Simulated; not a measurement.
Reaction (redistribution): `OB(F)[S][SnH3]` + `NC([SiH3])[SiH3]` → `N[CH]([SiH3])[SnH3]` + `OB(F)S[SiH3]`

Calculated with an electronic-structure code (gas phase, PBE0-D4/def2-TZVP geometries, no zero-point term in ΔE). CCSD(T)/CBS is the MP2 limit (def2-TZVPP, def2-QZVPP) plus CCSD(T) − MP2 in def2-TZVPP, frozen cores. DFT in def2-TZVPP. B3LYP here is the variant with VWN-RPA as its local correlation; programs differ in this. Elements past krypton have def2 core potentials. For Sn outer-core shells are correlated without core-valence functions, which leaves a few kJ/mol of doubt a bond. Each species was taken in one conformer, which may not be the lowest.

| level | ΔE (kJ/mol) | difference from CCSD(T)/CBS |
| --- | --- | --- |
| PBE0-D4 | 15.0 | 4.5 |
| B3LYP-D4 | 14.9 | 4.4 |
| ωB97X-V | 12.0 | 1.5 |
| B2PLYP | 12.0 | 1.5 |
| PBE | 15.5 | 5.0 |
| PBE0 | 15.1 | 4.6 |
| B3LYP | 15.0 | 4.5 |
| HF/def2-TZVPP | 14.1 | 3.6 |
| MP2/def2-TZVPP | 5.5 | -5.0 |
| SCS-MP2/def2-TZVPP | 6.3 | -4.2 |
| CCSD(T)/def2-TZVPP | 8.3 | -2.2 |
| MP2/def2-QZVPP | 7.0 | -3.5 |
| SCS-MP2/def2-QZVPP | 7.9 | -2.6 |
| HF/CBS(def2) | 14.8 | 4.3 |
| MP2/CBS(def2) | 7.7 | -2.8 |
| CCSD/CBS(def2) | 10.3 | -0.2 |
| CCSD(T)/CBS | 10.5 | 0 |

Largest T1 diagnostic among the species: 0.013.

In def2-TZVPP, CCSD(T) changes the Hartree–Fock value by −5.8 kJ/mol (the triples alone add +0.2 kJ/mol) and MP2 changes it by −8.5 kJ/mol.

CCSD(T)/CBS has its own doubt, a few kJ/mol and more with outer-core shells, so smaller differences from it don't rank the levels.

Wall times of runs on species here (9 to 13 atoms): PBE0-D4/def2-TZVPP single point (4 runs), 1.6 to 3.6 s each; wB97X-V/def2-TZVPP single point (4 runs), 3.9 to 11 s each; PBE0-D4/def2-TZVP relaxation (4 runs), 17 s to 1.9 min each; CCSD(T)/def2-TZVPP single point (4 runs), 35 s to 5.4 min each. They ran on 4 threads of Arm Neoverse V2 or Intel Xeon 6975P-C. The hosts were shared, so the times are rough. The program was a development build.
